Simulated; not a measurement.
The gradient vanishes at this geometry of TaH5.

```xyz
6

Ta     0.2506     0.0000     0.0000
H     -0.5727     0.0000     1.5486
H     -0.5727     0.0000    -1.5486
H      2.0407     0.0000     0.0000
H     -0.5730     1.5484     0.0000
H     -0.5730    -1.5484     0.0000
```
Charge 0, spin multiplicity 1.

**Question.** A frequency calculation with PBE0-D3(BJ)/def2-TZVP with def2 ECPs, restricted follows. What does it show?

**Answer.** Minimum. Vibrational wavenumbers (cm⁻¹): 208, 209, 756, 756, 793, 818, 878, 1834, 1864, 1902, 1902, 1951. The finite-difference Hessian keeps the D3 coordination weights fixed. Spin–orbit coupling is left out, which matters for heavy atoms.
